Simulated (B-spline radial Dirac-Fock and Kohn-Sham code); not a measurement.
**Binding energies of Cm⁵⁺**

System: Cm⁵⁺, configuration 1s2 2s2 2p6 3s2 3p6 3d10 4s2 4p6 4d10 4f14 5s2 5p6 5d10 5f5 6s2 6p6, inside a Watson sphere of charge -5 and radius 2.7 Å (a model of the Madelung potential; inside it an electron's potential energy is raised by 26.7 eV); nuclear rms radius 5.8153 fm (A = 247).

The run's input, task.json:

```json
{"items": [{
  "Z": 96,
  "q": 5,
  "cfg": [[1, 0, 2], [2, 0, 2], [2, 1, 6], [3, 0, 2], [3, 1, 6], [3, 2, 10], [4, 0, 2], [4, 1, 6], [4, 2, 10], [4, 3, 14], [5, 0, 2], [5, 1, 6], [5, 2, 10], [5, 3, 5], [6, 0, 2], [6, 1, 6]],
  "A": 247,
  "rrms": 5.8153,
  "watson": [-5, 2.7],
  "do": ["binding"]
}]}
```

Command: `python xray_run.py task.json out`

Level of theory: relaxed Dirac-Fock hole states (ΔSCF) with Breit and QED corrections and a finite nucleus; a B-spline atomic structure program. No correlation. Energies are counted from the vacuum level.

All terms are in eV, carry their sign (relaxation lowers the binding energy) and add up to the binding energy; ⟨r⟩ is the mean radius of the orbital in the initial state.

```csv
subshell,−ε (Koopmans),relaxation,Breit,self-energy,vacuum polarisation,binding energy,⟨r⟩ (bohr)
1s,129238.0,-107.25,-557.48,-406.76,108.30,128274.8,0.013
2s,24763.1,-63.58,-70.72,-68.49,17.71,24578.0,0.053
2p1/2,23890.0,-69.75,-117.15,-7.47,2.43,23698.1,0.043
2p3/2,19145.9,-62.77,-60.34,-6.35,-0.51,19015.9,0.053
3s,6454.1,-35.61,-14.21,-16.10,4.18,6392.3,0.138
3p1/2,6056.4,-37.34,-23.95,-2.18,0.63,5993.6,0.129
3p3/2,4940.5,-33.49,-11.48,-1.71,-0.16,4893.7,0.148
3d3/2,4320.7,-37.38,-10.35,0.99,-0.18,4273.8,0.128
3d5/2,4101.5,-36.15,-6.84,0.45,-0.17,4058.8,0.134
4s,1760.8,-16.20,-3.32,-4.34,1.14,1738.1,0.298
4p1/2,1578.0,-16.41,-5.72,-0.50,0.16,1555.5,0.296
4p3/2,1277.1,-14.42,-2.32,-0.38,-0.06,1259.9,0.332
4d3/2,987.1,-14.80,-1.76,0.31,-0.06,970.7,0.328
4d5/2,932.2,-14.22,-0.90,0.17,-0.06,917.2,0.338
4f5/2,549.7,-15.25,-0.06,0.28,-0.05,534.6,0.324
4f7/2,535.1,-14.94,0.33,0.23,-0.04,520.7,0.330
5s,442.6,-6.06,-0.74,-1.10,0.29,435.0,0.617
5p1/2,366.7,-5.79,-1.27,-0.09,0.03,359.6,0.638
5p3/2,292.0,-4.81,-0.41,-0.06,-0.02,286.7,0.713
5d3/2,177.1,-4.15,-0.21,0.09,-0.02,172.8,0.787
5d5/2,165.5,-3.88,-0.04,0.06,-0.02,161.7,0.813
5f,44.03,-2.12,0.13,0.05,-0.01,42.08,1.105
6s,95.24,-1.01,-0.15,-0.24,0.07,93.90,1.322
6p1/2,68.87,-0.90,-0.24,-0.01,0.01,67.73,1.431
6p3/2,53.77,-0.61,-0.06,0.00,-0.01,53.09,1.614
```

For the deepest level, K (1s), the Breit terms make up -0.435 % of the binding energy, QED -0.233 % and orbital relaxation -0.084 %.

Spin-orbit splittings: 2p 4682.2 eV, 3p 1099.9 eV, 3d 214.9 eV, 4p 295.5 eV, 4d 53.54 eV, 4f 13.97 eV, 5p 72.92 eV, 5d 11.12 eV.

Values without a named source are computed, but for edge energies of neutral atoms, which are taken from tables.
